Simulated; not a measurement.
Nb(NHMe)4 (C4H16N4Nb) was relaxed with r2SCAN-D4 (def2-SVP) in these states: charge +1 singlet, charge -1 singlet, neutral doublet. The geometries follow in no particular order.

In the def2 sets Nb takes a core potential; there is no spin–orbit coupling.

A:

```xyz
25

Nb    0.001    0.000   -0.001
N     0.309    0.636   -1.884
C    -0.263    1.616   -2.768
H     0.828   -0.073   -2.429
H    -0.982    1.195   -3.512
H    -0.819    2.363   -2.175
H     0.500    2.180   -3.356
N    -1.752   -0.977    0.131
C    -2.293   -2.224   -0.337
H    -2.519   -0.326    0.373
H    -2.934   -2.131   -1.247
H    -1.465   -2.907   -0.598
H    -2.912   -2.752    0.428
N    -0.433    1.058    1.654
C    -0.029    2.310    2.235
H    -0.852    0.450    2.379
H     0.730    2.211    3.048
H     0.422    2.947    1.453
H    -0.878    2.892    2.668
N     1.878   -0.716    0.098
C     2.584   -1.702    0.871
H     2.548   -0.051   -0.325
H     3.188   -1.278    1.710
H     1.858   -2.401    1.322
H     3.286   -2.321    0.263
```

B:

```
atom   x (Å)   y (Å)   z (Å)
 Nb1   0.020   0.003   0.015
  N2  -0.745  -0.762  -1.600
  C3  -1.073  -0.242  -2.923
  H4  -0.875  -1.781  -1.555
  H5  -2.127  -0.446  -3.173
  H6  -0.920   0.846  -2.949
  H7  -0.439  -0.696  -3.703
  N8  -1.410   0.306   1.293
  C9  -2.805  -0.107   1.409
 H10  -1.154   0.979   2.028
 H11  -3.489   0.752   1.306
 H12  -3.046  -0.836   0.622
 H13  -2.991  -0.582   2.387
 N14   0.883   1.689  -0.430
 C15   2.268   2.114  -0.612
 H16   0.236   2.486  -0.484
 H17   2.577   2.825   0.173
 H18   2.939   1.244  -0.567
 H19   2.402   2.600  -1.592
 N20   1.313  -1.231   0.778
 C21   1.576  -1.771   2.108
 H22   1.927  -1.658   0.073
 H23   2.615  -1.569   2.415
 H24   0.904  -1.304   2.842
 H25   1.412  -2.861   2.138
```

C:

```xyz
25

Nb   -0.0005    0.0000    0.0002
N     0.4559   -1.9432    0.0604
C    -0.2918   -3.0637   -0.4820
H     1.1657   -2.2709    0.7219
H    -0.8333   -3.6449    0.2912
H    -1.0466   -2.6975   -1.1985
H     0.3560   -3.7734   -1.0330
N    -1.3298    0.5473    1.3863
C    -1.1033    0.8340    2.7918
H    -2.3285    0.4145    1.2027
H    -1.4367    0.0189    3.4650
H    -0.0253    0.9827    2.9737
H    -1.6147    1.7604    3.1189
N    -0.8519    0.4394   -1.7521
C    -0.5391   -0.0915   -3.0670
H    -1.4266    1.2833   -1.8322
H     0.0340    0.6150   -3.7004
H     0.0729   -1.0039   -2.9657
H    -1.4483   -0.3761   -3.6320
N     1.7257    0.9571    0.3049
C     1.9345    2.3211    0.7574
H     2.5881    0.5741   -0.0932
H     2.2335    3.0121   -0.0562
H     1.0011    2.7178    1.1915
H     2.7091    2.3876    1.5464
```

**Question.** Judge from the bond lengths which geometry belongs to which state (an estimate).

**Answer.** A is the charge -1 singlet (Nb1–N8 2.011 Å, Nb1–N20 2.011 Å, Nb1–N2 2.011 Å); B is the charge +1 singlet (Nb1–N8 1.942 Å, Nb1–N20 1.944 Å, Nb1–N2 1.944 Å); C is the neutral doublet (Nb1–N8 1.997 Å, Nb1–N20 1.997 Å, Nb1–N2 1.997 Å).

At r2SCAN-D4/def2-SVP the highest occupied level of the relaxed charge -1 singlet lies above zero (up to 2.10 eV). By energy differences it is unbound by 0.46 eV (each at its own geometry, against the charge 0 doublet, at PBE0-D4/def2-TZVP) and held by the finite basis.

Timing: 3 timed runs behind this (r2SCAN-D4/def2-SVP relaxation; inputs of 25 atoms) needed 50 s to 1.7 min of wall time each, on 4 threads of Arm Neoverse V2. Launch command: `dft run in.yaml --threads 4 --pin off --events-out ev --progress --plain --max-ram 6963MiB`. The hosts were shared, so the times are rough. The program was a development build.
